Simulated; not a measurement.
Kinetic energies: the exact non-interacting value of the Kohn-Sham orbitals and orbital-free approximations, as 100 (|E| - |E exact|)/|E exact|, negative where the magnitude is too small. Species: Xe [Xe]; Hf43+ [Ar] 3d10 4s1; Be [He] 2s2; Au49+ [Ar] 3d10 4s2. Method: non-relativistic Kohn-Sham, exchange-only B88, spin-polarised, spherical densities, point nucleus; computed with a radial shooting solver on a logarithmic mesh with Libxc functionals. Every spin shell is full or empty, so the densities are truly spherical. Functionals are evaluated on that one density, not self-consistently.

functional,Xe,Hf43+,Be,Au49+
exact (hartree),7232.12,13102.7,14.5664,16129.6
Thomas-Fermi,-5.19,-4.97,-10.23,-4.95
von Weizsacker,-59.49,-59.25,-6.41,-59.93
TF + vW/9,-0.69,-0.44,+0.17,-0.50
APBEK,+0.10,+0.31,+0.14,+0.26
revAPBEK,+0.27,+0.49,+0.96,+0.43
Perdew 92,-0.68,-0.43,+0.19,-0.49
Thakkar,-0.61,-0.40,+0.37,-0.47
Pearson,-0.91,-0.75,-4.16,-0.78
LKT,+18.61,+19.14,+54.37,+18.67
PG1,+14.59,+15.15,+46.94,+14.73
Ernzerhof,-0.42,-0.12,+2.27,-0.21

Cost: 4 timed runs behind this took 0.21 to 0.47 s of wall time each, on one thread (processor not recorded).
